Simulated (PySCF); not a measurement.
# Electron correlation in Al (aluminium, neutral)

[Ne] 3s1 3p2, high-spin 4P determinant (an excited configuration). Calculation: PySCF 2.14, in aug-cc-pVDZ-DK; scalar relativity by spin-free X2C-1e. Frozen: [Ne]; 3 electrons correlated.

```tsv
level	correlation energy (mhartree)
CCSD	-12.23
(T)	-0.04
CCSD(T)	-12.27
CCSDT	-12.30
FCI	-12.30
```

Diagnostics: T1 = 0.0040, D1 = 0.0076, largest double amplitude 0.055, weight of the Hartree-Fock determinant in FCI 0.9818 (1540 determinants).

Cost of the coupled-cluster step: roughly 0.04 core-seconds, for 3 correlated electrons.
